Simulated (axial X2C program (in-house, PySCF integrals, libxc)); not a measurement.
## NoF: the levels of the configuration f14 s1

Calculated with an axial X2C code built on PySCF integrals: two-component X2C with atomic mean-field Coulomb and Gaunt terms, basis No dyall-v3z, F dyall-av3z (cores contracted in-house). Orbitals come from Hartree–Fock averaged over the configuration No f14 s1; CI then distributes these electrons over the f, s shells of No.

R = 2.099 Å (near the minimum of the configuration average).

Active spinors (ω > 0):

```
shell    ω  ε (eV)                   character
    s  1/2   -2.88  76% No s, 12% No p, 5% F p
```

Filled shells are left out: they mix freely with the closed shells.

Lowest levels of this model:

| Ω | energy (cm⁻¹) | g∥ | μ (D) | configuration |
| --- | --- | --- | --- | --- |
| 1/2 | 0 | 1.99 | -4.26 | 100% f14 s1 |

g∥ is the magnitude of 2⟨Lz + ge Sz⟩ for the +Ω component. μ is positive if the F end is positive.

From Ω and g∥ of the lowest level, whose 2⟨Lz + ge Sz⟩ is positive, find ⟨Sz⟩ and ⟨Lz⟩ (ge = 2.0023).

Ω = ⟨Lz⟩ + ⟨Sz⟩ = 1/2 and ⟨Lz⟩ + ge⟨Sz⟩ = 0.995, so ⟨Sz⟩ = 0.49 and ⟨Lz⟩ = 0.01.

Occupations of the active spinors in the lowest level by ω, shell by shell in order of energy: -7/2: 1.00; -5/2: 1.00 1.00; -3/2: 1.00 1.00; -1/2: 1.00 1.00 0.00; 1/2: 1.00 1.00 1.00; 3/2: 1.00 1.00; 5/2: 1.00 1.00; 7/2: 1.00. The leading determinant has weight 1.00 among 3.

This point took 1.8 s on 1 thread of Intel(R) Xeon(R) 6975P-C (Granite Rapids) (shared host).

There is no dynamic correlation: spin–orbit spacings and, for f shells, spacings inside one term are the most reliable numbers, splittings between terms come out too wide, and energies between configurations are not reliable, so the lowest level need not be the ground state of the molecule. At most 4 roots were kept for each Ω > 0 (twice that for Ω = 0) within 2.2 eV of the lowest, so higher up levels can be missing between those listed; levels with Ω > 0 are doubly degenerate and listed once, Ω = 0 levels singly.
